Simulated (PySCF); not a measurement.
Isomers of C5H10N2, one GFN2-xTB conformer each. Single-point energies are computed at PBE0/pcSseg-1 (PySCF, gas phase, no added dispersion term), electronic only.

Problem. Rank them by PBE0/pcSseg-1 energy, lowest first (kJ/mol).
A. `[NH2:1][CH2:2][C:3]1=[CH:4][CH2:5][NH:6][CH2:7]1` with H–N1–C2–C3 60° and -58°, N1–C2–C3–C4 -3°, C3–C4–C5–N6 12°, C4–C5–N6–C7 -20°, C5–N6–C7–C3 20°, C2–C3–C7–N6 169°
B. `[CH3:1][CH2:2][N:3]1[CH2:4][CH2:5][CH:6]=[N:7]1` with C1–C2–N3–C4 -68°
C. `[CH2:1]=[N:2]/[N:3]=[CH:4]\[CH:5]([CH3:6])[CH3:7]` with C1–N2–N3–C4 -102°, N3–C4–C5–C6 118°
D. `[CH2:1]=[CH:2][N:3]([CH2:4][CH3:5])[N:6]=[CH2:7]` with C1–C2–N3–C4 175°, C2–N3–C4–C5 -90°, C2–N3–N6–C7 175°
E. `[CH3:1][C:2]1=[N:3][N:4]([CH3:5])[CH2:6][CH2:7]1` with C2–N3–N4–C5 149°, N3–N4–C6–C7 -15°, N4–C6–C7–C2 12°, C1–C2–C7–C6 176°
F. `[NH2:1][N:2]=[C:3]1[CH2:4][CH2:5][CH2:6][CH2:7]1` with H–N1–N2–C3 -25° and -156°, N2–C3–C4–C5 -176°, C3–C4–C5–C6 -28°, C4–C5–C6–C7 39°, C5–C6–C7–C3 -35°
G. `[H]/[N:7]=[CH:6]/[C:4](=[N:3]/[CH2:2][CH3:1])[CH3:5]` with C1–C2–N3–C4 179°, N3–C4–C6–N7 180°
H. `[CH3:1]/[CH:2]=[N:3]/[N:4]=[CH:5]\[CH2:6][CH3:7]` with C2–N3–N4–C5 99°, N4–C5–C6–C7 130°
I. `[CH2:1]=[N:2][C@@H:3]1[CH2:4][C@H:5]1[NH:6][CH3:7]` with C1–N2–C3–C4 -149°, C4–C5–N6–C7 160°
J. `[CH3:1]/[CH:2]=[N:3]\[N:4]=[C:5]([CH3:6])[CH3:7]` with C2–N3–N4–C5 99°

Solution. F (0.0), G (2.9), E (7.0), A (10.5), B (27.8), J (54.3), H (78.2), I (92.1), C (103.6), D (117.7).

As drawn, the lowest has an N–H bond, which the highest lacks; the highest has a C=C bond outside aromatic rings, which the lowest lacks. Neighbours about 10 kJ/mol apart or less (NN=C1CCCC1 and [H]/N=C/C(C)=N/CC; [H]/N=C/C(C)=N/CC and CC1=NN(C)CC1; CC1=NN(C)CC1 and NCC1=CCNC1) can change places with a better method, another conformer or zero-point energy. GFN2-xTB itself gives, in the same order: 29.5, 91.9, 0.0, 69.3, 17.2, 61.2, 85.2, 124.3, 100.3, 123.5. GFN2-xTB puts CC1=NN(C)CC1 lowest instead; measured from each level's own lowest isomer, the values differ by up to 89.0 kJ/mol ([H]/N=C/C(C)=N/CC: 91.9 against 2.9).

Problem. Which frontier levels, dipoles and rotational constants go with these structures?

Solution. 
| SMILES | HOMO (eV, PBE0/pcSseg-1) | LUMO (eV) | dipole (D) | A, B, C (MHz) |
| --- | --- | --- | --- | --- |
| NN=C1CCCC1 | -6.18 | 0.61 | 2.03 | 6042, 1874, 1509 |
| [H]/N=C/C(C)=N/CC | -7.14 | -1.35 | 0.46 | 6830, 1338, 1143 |
| CC1=NN(C)CC1 | -5.54 | 0.65 | 2.00 | 5506, 2111, 1609 |
| NCC1=CCNC1 | -6.35 | 0.62 | 1.16 | 6309, 1748, 1431 |
| CCN1CCC=N1 | -5.55 | 0.57 | 2.09 | 5511, 2024, 1787 |
| C/C=N\N=C(C)C | -6.52 | 0.20 | 2.38 | 5037, 1516, 1454 |
| C/C=N/N=C\CC | -6.64 | 0.04 | 2.11 | 6656, 1167, 1064 |
| C=N[C@@H]1C[C@H]1NC | -6.46 | -0.10 | 1.00 | 4862, 1668, 1342 |
| C=N/N=C\C(C)C | -6.81 | -0.19 | 2.05 | 5010, 1463, 1363 |
| C=CN(CC)N=C | -5.68 | -0.18 | 2.68 | 3399, 2338, 1539 |

Problem. As an exercise, what shares would exp(−E/RT) give at 1000 K from these electronic energies alone (no entropy, no degeneracies)?

Solution. RT = 8.314 kJ/mol: NN=C1CCCC1 40.7 %, [H]/N=C/C(C)=N/CC 28.7 %, CC1=NN(C)CC1 17.6 %, NCC1=CCNC1 11.5 %, CCN1CCC=N1 1.4 %, C/C=N\N=C(C)C 0.1 %, C/C=N/N=C\CC under 0.1 %, C=N[C@@H]1C[C@H]1NC under 0.1 %, C=N/N=C\C(C)C under 0.1 %, C=CN(CC)N=C under 0.1 %.

Timing: 10 timed runs behind this (PBE0/pcSseg-1 NMR shielding; inputs of 17 atoms) took 19 to 69 s of wall time each (median 35 s), on one thread of various Arm Neoverse and Intel Xeon processors (where recorded). Some hosts were shared, so the times are rough.
